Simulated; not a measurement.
The gradient vanishes at this geometry of Cl2H2O2Ti.

```xyz
7

O     -0.6039    -1.2610    -0.7133
Ti    -0.3005     0.3320     0.0320
O      1.3792     0.4076     0.6305
Cl    -0.6141     1.8858    -1.5152
Cl    -1.6596     0.6224     1.7569
H     -0.4849    -2.2050    -0.5320
H      2.2839     0.2183     0.3409
```
Charge 0, spin multiplicity 1.

**Question.** A frequency calculation with PBE/def2-TZVP, restricted follows. What does it show?

**Answer.** First-order saddle, 192i cm⁻¹. Modes (cm⁻¹): 192i, 110, 155, 159, 175, 178 (the lowest ones). The lowest imaginary mode moves mainly H6, H7. Stepping along it and relaxing lowers the energy by 0.83 kcal/mol: the bonds are kept (that point against this one: sorted bond angles differing by up to 10°; H–O–Ti–O torsions 0/180° against 48°), and the point group is then Cs (minimum).
